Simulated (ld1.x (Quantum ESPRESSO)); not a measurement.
Scattering properties, ultrasoft potential for radon

```json
{
 "Element": "Rn (Z = 86)",
 "Generator": "ld1.x (Quantum ESPRESSO) 7.5",
 "Type": "ultrasoft",
 "Functional": "PW91",
 "Relativity": "scalar-relativistic",
 "Frozen core": "[Kr] 4d10 4f14",
 "Valence charge": "26",
 "Reference configuration": "5s2 5p6 5d10 6s2 6p5 (charge +1)",
 "Partial waves": "5s (bound): rcut 1.20, rcutus 1.55 bohr; 6s (bound): rcut 1.20, rcutus 1.55 bohr; 5p (bound): rcut 1.10, rcutus 1.30 bohr; 6p (bound): rcut 1.10, rcutus 1.30 bohr; 5d (bound): rcut 1.45, rcutus 1.85 bohr; 5d channel at -3.7 Ry: rcut 1.45, rcutus 1.85 bohr",
 "Local potential": "all-electron potential smoothed inside 1.20 bohr (lloc = -2)",
 "Core correction": "Bessel-smoothed model core inside 1.10 bohr",
 "Augmentation charge": "built from norm-conserving waves at rcut, not smoothed further"
}
```

The phase is arctan(r·u′/u) with u = r·R(r), unwrapped; energies in Ry, scanned from -18 to 5 Ry. A pole is an energy at which the radial function vanishes at the test radius. The pseudo phase is shifted by a multiple of π to meet the all-electron one at the reference energy, and phase errors are pseudo minus all-electron; the curves can meet again beyond the range given. Levels narrower than the energy grid can be missing from the lists of poles. n/a: not evaluated, since a narrow level or a reset projector energy made the automatic matching unsafe.

```json
{"channel": "s", "radius (bohr)": "1.99", "reference energy (Ry)": "-2.27", "poles, all-electron": "-15.49, 0.85", "poles, pseudo": "none", "unbroken range about the reference energy with phases within 0.05 rad": "n/a", "phase error 1 Ry above the reference energy (rad)": "n/a"}
{"channel": "p", "radius (bohr)": "1.99", "reference energy (Ry)": "-1.18", "poles, all-electron": "-10.02, 3.88", "poles, pseudo": "-9.52, -0.23", "unbroken range about the reference energy with phases within 0.05 rad": "not even at the reference energy", "phase error 1 Ry above the reference energy (rad)": "-0.878"}
{"channel": "d", "radius (bohr)": "1.99", "reference energy (Ry)": "-4.09", "poles, all-electron": "-3.74", "poles, pseudo": "-3.41, 1.70", "unbroken range about the reference energy with phases within 0.05 rad": "not even at the reference energy", "phase error 1 Ry above the reference energy (rad)": "+0.059"}
```

A Bessel basis up to 400 Ry misses an occupied level by 3.46 Ry, so cutoffs and ghosts were not judged. Its overlap operator is not positive definite in a basis up to 400 Ry (lowest eigenvalue p -0.35), so the file is unfit for use: the generalised eigenproblem breaks down once the basis is large enough, and its test numbers describe a broken file. The potential misses its own reference levels by up to 9.0 eV, so it is not fit for use.

Phases in the p channel:

| E (Ry) | all-electron | pseudo |
| --- | --- | --- |
| -18.00 | 1.442 | 1.441 |
| -17.52 | 1.440 | 1.439 |
| -17.04 | 1.437 | 1.436 |
| -16.56 | 1.435 | 1.434 |
| -16.08 | 1.432 | 1.431 |
| -15.60 | 1.429 | 1.429 |
| -15.12 | 1.426 | 1.426 |
| -14.64 | 1.423 | 1.422 |
| -14.16 | 1.420 | 1.419 |
| -13.68 | 1.416 | 1.415 |
| -13.20 | 1.412 | 1.411 |
| -12.72 | 1.407 | 1.406 |
| -12.24 | 1.401 | 1.401 |
| -11.76 | 1.394 | 1.395 |
| -11.28 | 1.384 | 1.387 |
| -10.80 | 1.365 | 1.375 |
| -10.32 | 1.268 | 1.353 |
| -9.84 | -1.683 | 1.239 |
| -9.36 | -1.732 | -1.669 |
| -8.88 | -1.750 | -1.731 |
| -8.40 | -1.762 | -1.751 |
| -7.92 | -1.773 | -1.765 |
| -7.44 | -1.785 | -1.777 |
| -6.96 | -1.797 | -1.789 |
| -6.48 | -1.811 | -1.802 |
| -6.00 | -1.827 | -1.816 |
| -5.52 | -1.845 | -1.831 |
| -5.04 | -1.867 | -1.849 |
| -4.56 | -1.895 | -1.871 |
| -4.08 | -1.929 | -1.896 |
| -3.60 | -1.976 | -1.927 |
| -3.12 | -2.039 | -1.966 |
| -2.64 | -2.134 | -2.018 |
| -2.16 | -2.284 | -2.089 |
| -1.68 | -2.546 | -2.193 |
| -1.20 | -3.005 | -2.366 |
| -0.72 | -3.592 | -2.752 |
| -0.24 | -4.023 | -4.655 |
| 0.24 | -4.266 | -5.870 |
| 0.72 | -4.408 | -6.512 |
| 1.20 | -4.499 | -6.956 |
| 1.68 | -4.562 | -7.224 |
| 2.16 | -4.608 | -7.388 |
| 2.64 | -4.644 | -7.495 |
| 3.12 | -4.674 | -7.569 |
| 3.60 | -4.699 | -7.624 |
| 4.08 | -4.721 | -7.666 |
| 4.56 | -4.741 | -7.699 |

The run behind this needed 12 s (wall time) on one thread (processor not recorded).
